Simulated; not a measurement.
Q: The mean radii <r> (bohr) of the occupied orbitals of an atom or ion are listed with their occupations. Method: scalar-relativistic Kohn-Sham, r2SCAN, spin-polarised, spherical densities, finite nucleus; meta-GGA in the generalised Kohn-Sham scheme; Fermi nuclear charge, rms radius of each element as measured or else 0.836 A^(1/3) + 0.57 fm; computed with a radial shooting solver on a logarithmic mesh with Libxc functionals.

orbital  occ.      <r>
1s up       1  0.01504
1s down     1  0.01504
2s up       1  0.06324
2s down     1  0.06324
2p up       3  0.05800
2p down     3  0.05800
3s up       1   0.1630
3s down     1   0.1630
3p up       3   0.1659
3p down     3   0.1659
3d up       5   0.1506
3d down     5   0.1506
4s up       1   0.3565
4s down     1   0.3565
4p up       3   0.3812
4p down     3   0.3812
4d up       5   0.3986
4d down     5   0.3985
4f up       7   0.4072
4f down     7   0.4071
5s up       1   0.7707
5s down     1   0.7712
5p up       3   0.8706
5p down     3   0.8709
5d up       5    1.070
5d down     5    1.062
6s up       1    1.784
6s down     1    1.742
6p up       2    2.141
6d up       1    2.968

Name the element and its charge. Open shells, if any, are filled with parallel spins first.

A: Z = 86, radon, charge +3: Rn3+ in [Hg] 6p2 6d1. The 1s radius gives Z: for a bare nucleus <r> = (2 gamma + 1)/(2Z) with gamma = sqrt(1 - (Z/c)^2), 0.01487 bohr for Z = 86, and screening makes it slightly larger (0.01504 here). The occupations add up to 83, and the charge is Z minus that.

Run time: the run behind this needed 0.28 s of wall time on one thread (processor not recorded).
